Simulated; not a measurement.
Problem. The table gives one normalised radial function P(r) = r R(r) (large component) of Ac42+ in [Kr] 4d10 4f1 (r in bohr). All-electron calculation, Dirac Kohn-Sham, relativistic LDA (MacDonald-Vosko exchange, VWN5 correlation), spin-unpolarised, spherical densities, finite nucleus; open shells fill j = l - 1/2 first; Fermi nuclear charge, rms radius 5.6697 fm. Program: a radial shooting solver on a logarithmic mesh with Libxc functionals.

| r | P |
|---|---|
| 0.001475 | 0.0003 |
| 0.001875 | 0.0006 |
| 0.002384 | 0.0010 |
| 0.00303 | 0.0017 |
| 0.003883 | 0.0031 |
| 0.004936 | 0.0054 |
| 0.006275 | 0.0096 |
| 0.007978 | 0.0170 |
| 0.01014 | 0.0302 |
| 0.01289 | 0.0530 |
| 0.01639 | 0.0921 |
| 0.02083 | 0.1569 |
| 0.02649 | 0.2598 |
| 0.03367 | 0.4137 |
| 0.0428 | 0.6251 |
| 0.05441 | 0.8798 |
| 0.06917 | 1.1232 |
| 0.08794 | 1.2447 |
| 0.1118 | 1.0921 |
| 0.1421 | 0.5443 |
| 0.1821 | -0.3953 |
| 0.2315 | -1.3638 |
| 0.2943 | -1.9339 |
| 0.3741 | -1.8257 |
| 0.4756 | -1.2040 |
| 0.6046 | -0.5358 |
| 0.7686 | -0.1488 |
| 0.9771 | -0.0230 |

Which n and l does it have? It may be an empty orbital.

Solution. n = 4, l = 2: the number of nodes gives n - l - 1 = 1, the rise at small r points to l (for j = l - 1/2 the large component starts outside the nucleus as r^gamma with gamma = sqrt(l^2 - (Z/c)^2) = 1.89 and the r^(l+1) term takes over further out; the orbital of l - 1 with the same j starts with the same power, but with a larger coefficient, and does not steepen), and the extent must fit the shell. The curve is that of 4d3/2; the two j differ most near the nucleus, where j = l - 1/2 has the larger amplitude, and in heavy atoms j = l - 1/2 is also the more compact. 4d3/2: eigenvalue -2239.6 eV, 1 radial node at r = 0.165 bohr, <r> = 0.333 bohr, 90 % of the charge inside 0.487 bohr.

Cost: the run behind this needed 0.1 s on one thread (processor not recorded).
